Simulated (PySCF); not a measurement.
Isomers of C5H8FN, one GFN2-xTB conformer each. Single-point energies are computed at PBE0/pcSseg-1 (PySCF, gas phase, no added dispersion term), electronic only.

```
           SMILES  GFN2-xTB relative energy (kJ/mol)
   C/N=C(C)/C=C/F                              104.0
   F[C@H]1CCC=NC1                                0.0
[H]/N=C\C=C(\F)CC                              121.2
```

Conformers: `[CH3:1]/[N:2]=[C:3]([CH3:4])/[CH:5]=[CH:6]/[F:7]` with N2–C3–C5–C6 2°; `[F:1][C@H:2]1[CH2:3][CH2:4][CH:5]=[N:6][CH2:7]1` with F1–C2–C3–C4 180°, C2–C3–C4–C5 -45°, C3–C4–C5–N6 16°, C5–N6–C7–C2 15°; `[H]/[N:7]=[CH:6]\[CH:5]=[C:3](/[CH2:2][CH3:1])[F:4]` with C1–C2–C3–F4 -83°, C3–C5–C6–N7 -179°.

Q: What does PBE0/pcSseg-1 give for the same structures?

A: 
| SMILES | PBE0/pcSseg-1 E (Eh) | PBE0/pcSseg-1 (kJ/mol) | GFN2-xTB (kJ/mol) | point group |
| --- | --- | --- | --- | --- |
| F[C@H]1CCC=NC1 | -349.49275 | 0.0 | 0.0 | C1 |
| [H]/N=C\C=C(\F)CC | -349.47112 | 56.8 | 121.2 | C1 |
| C/N=C(C)/C=C/F | -349.46005 | 85.8 | 104.0 | near Cs |

Both levels put the same isomer lowest; measured from each level's own lowest isomer, the values differ by up to 64.4 kJ/mol ([H]/N=C\C=C(\F)CC: 121.2 against 56.8). As drawn, the highest has a C=C bond outside aromatic rings, which the lowest lacks.

Q: Which frontier levels, dipoles and rotational constants go with these structures?

A: 
```json
{"SMILES": "F[C@H]1CCC=NC1", "HOMO (eV, PBE0/pcSseg-1)": "-6.97", "LUMO (eV)": "-0.07", "dipole (D)": "2.31", "A, B, C (MHz)": "4763, 2391, 1701"}
{"SMILES": "[H]/N=C\\C=C(\\F)CC", "HOMO (eV, PBE0/pcSseg-1)": "-7.36", "LUMO (eV)": "-1.14", "dipole (D)": "2.20", "A, B, C (MHz)": "4182, 1579, 1235"}
{"SMILES": "C/N=C(C)/C=C/F", "HOMO (eV, PBE0/pcSseg-1)": "-6.91", "LUMO (eV)": "-1.10", "dipole (D)": "2.42", "A, B, C (MHz)": "5719, 1347, 1105"}
```

Timing: 3 timed runs behind this (PBE0/pcSseg-1 NMR shielding; inputs of 15 atoms) needed 14 to 36 s of wall time each, on one thread of Arm Neoverse V2 (where recorded). Some hosts were shared, so the times are rough.
